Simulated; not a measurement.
A set of 12 reactions (substitution), with CCSD(T)/CBS values in kJ/mol:

```json
{"reaction": "`OC(F)[TeH]` + H₂S → `FC(S)[TeH]` + H₂O", "ΔE": "-3.4"}
{"reaction": "`OBCF` + `[SiH3]S` → `OBCS[SiH3]` + H–F", "ΔE": "-55.0"}
{"reaction": "`CC1=C[CH]1[SnH3]` + H–F → `CC1=CC1F` + `[SnH4]`", "ΔE": "31.4"}
{"reaction": "`NC[TeH]` + `[OH][GeH3]` → `[GeH3][O]C[TeH]` + NH₃", "ΔE": "9.0"}
{"reaction": "`N=C1C[CH]1[GeH3]` + HCl → `N=C1CC1Cl` + GeH₄", "ΔE": "66.5"}
{"reaction": "`CCCCCCCC=O` + H–F → `CCCCF` + `CCCC=O`", "ΔE": "38.5"}
{"reaction": "`C[N](C)[Sc]1234([N](C)C)[C@@H]5[C@H]1[C@H]2[C@@]3(C)[C@@H]54` + `[OH][Ge][Cl]` → `C[O][Ge][Cl]` + `C[N](C)[Sc]1234([N](C)C)[C@H]5[C@@H]1[C@@H]2[C@@H]3[C@H]54`", "ΔE": "64.2"}
{"reaction": "`CCNCF` + `C[SiH2]N` → `C[SiH2]NCF` + `CCN`", "ΔE": "10.7"}
{"reaction": "`COCC(=N)O` + H₂S → `N=C(O)CS` + CH₃OH", "ΔE": "-19.8"}
{"reaction": "`NC[TeH]` + HI → `[TeH]CI` + NH₃", "ΔE": "-36.8"}
{"reaction": "`FCN[SiH2]F` + `FBS` → `FBSCF` + `N[SiH2]F`", "ΔE": "6.1"}
{"reaction": "`O/C([SiH3])=C/[SiH3]` + HCl → `O/C([SiH3])=C\\Cl` + SiH₄", "ΔE": "46.6"}
```

Gas-phase electronic energies from the program, PBE0-D4/def2-TZVP geometries. CCSD(T)/CBS is the MP2 limit (def2-TZVPP, def2-QZVPP) plus CCSD(T) − MP2 in def2-TZVPP, frozen cores. This one scheme is used for every species. Double bonds are as drawn, so ΔE can hold a change between cis and trans. Functionals use def2-TZVPP. B3LYP here is the variant with VWN-RPA as its local correlation; programs differ in this. def2 core potentials past Kr. For Ge, I, Sc, Sn, Te outer-core shells are correlated without core-valence functions, which leaves a few kJ/mol of doubt a bond. Scalar relativity is left out up to krypton. Each species was taken in one conformer, which may not be the lowest. Close contacts that the SMILES don't draw, and that count in the energies: H···Sc 2.60 Å in `C[N](C)[Sc]1234([N](C)C)[C@@H]5[C@H]1[C@H]2[C@@]3(C)[C@@H]54`.

(1) Give the mean, mean absolute and largest difference (level minus CCSD(T)/CBS, kJ/mol) for: r2SCAN-D4, PBE0-D4, B3LYP-D4, ωB97X-V, ωB97M-V, B2PLYP, PBE, PBE0, B3LYP, HF/def2-TZVPP, CCSD/def2-TZVPP, HF/def2-QZVPP, SCS-MP2/def2-QZVPP, HF/CBS(def2). (An estimate is asked.)

The largest T1 diagnostic in the set is 0.015, for `C[O][Ge][Cl]` (customary mark 0.02).

CCSD(T)/CBS is a level of theory with its own doubt, and the functionals carry their triple-zeta basis error, so these figures describe this set and don't rank the functionals.

## Answers

(1) The calculation gave: 
| level | mean | mean absolute | largest |
| --- | --- | --- | --- |
| r2SCAN-D4 | -1.7 | 8.9 | -26.8 |
| PBE0-D4 | -1.0 | 6.4 | -19.6 |
| B3LYP-D4 | -2.1 | 9.4 | -22.5 |
| ωB97X-V | -1.0 | 10.1 | -29.5 |
| ωB97M-V | -0.6 | 7.7 | -24.2 |
| B2PLYP | -1.8 | 8.9 | -21.1 |
| PBE | -3.7 | 10.9 | -27.2 |
| PBE0 | -1.9 | 9.6 | -26.1 |
| B3LYP | -3.3 | 14.5 | -33.9 |
| HF/def2-TZVPP | -0.6 | 18.4 | -45.1 |
| CCSD/def2-TZVPP | 2.0 | 6.2 | -13.0 |
| HF/def2-QZVPP | -1.0 | 18.1 | -44.6 |
| SCS-MP2/def2-QZVPP | -0.5 | 1.2 | -2.3 |
| HF/CBS(def2) | -1.0 | 18.0 | -44.5 |

Wall-clock times of runs on species here (2 to 32 atoms): PBE0-D4/def2-TZVPP single point (42 runs), 0.15 to 21 s each on 2 to 11 threads, plus one NVIDIA H100 GPU for 4 of the runs; r2SCAN-D4/def2-TZVPP single point (42 runs), 0.45 to 24 s each on 2 to 11 threads, plus one NVIDIA H100 GPU for 4 of the runs; wB97X-V/def2-TZVPP single point (42 runs), 0.4 to 27 s each on 2 to 11 threads, plus one NVIDIA H100 GPU for 4 of the runs; CCSD(T)/def2-QZVPP single point (13 runs), 0.75 s to 3.1 min each on 2 to 4 threads, plus one NVIDIA H100 GPU for 2 of the runs; PBE0-D4/def2-TZVP relaxation (42 runs), 0.6 s to 2.3 min each on 2 to 11 threads, plus one NVIDIA H100 GPU for 4 of the runs; CCSD(T)/def2-TZVPP single point (42 runs), 0.25 s to 6.4 min each on 2 to 11 threads, plus one NVIDIA H100 GPU for 4 of the runs. They ran on various AMD EPYC, Arm Neoverse and Intel Xeon processors (where recorded). Some hosts and some GPUs were shared with other jobs. The program was a development build.
